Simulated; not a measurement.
Results of a calculation; reference values are marked as such.
Initial-state core-level shifts of neutral dubnium when its valence configuration changes from [Rn] 5f14 6d3 7s2. Level of theory: scalar-relativistic Kohn-Sham, BLYP, spin-polarised, spherical densities, point nucleus; open shells are filled with parallel spins first (spin-orbit coupling, left out, can overturn this in heavy ions) (a radial shooting solver on a logarithmic mesh with Libxc functionals). Shifts are changes of the shell-averaged eigenvalues in eV (positive: less bound).

valence	2s	2p	4p	6p
5f14 6d2.5 7s2 7p0.5	-1.569	-1.569	-1.561	-1.516
5f13.5 6d3 7s2 7p0.5	-4.960	-4.958	-5.128	-2.878
5f13 6d3 7s2 7p1	-10.109	-10.105	-10.444	-5.820
5f14 6d4 7s1	+1.136	+1.138	+1.122	+1.087
5f12 6d5 7s2	-13.557	-13.547	-14.290	-5.000
5f14 6d3 7s1 7p1	-1.723	-1.722	-1.728	-1.696
5f14 6d2 7s2 7p1	-3.177	-3.177	-3.157	-3.052
5f13 6d4 7s2	-6.685	-6.680	-7.043	-2.564
5f14 6d3 7p2	-3.487	-3.484	-3.496	-3.431

Time and hardware: 10 timed runs behind this took 0.45 to 0.5 s of wall time each (median 0.47 s), on one thread (processor not recorded).
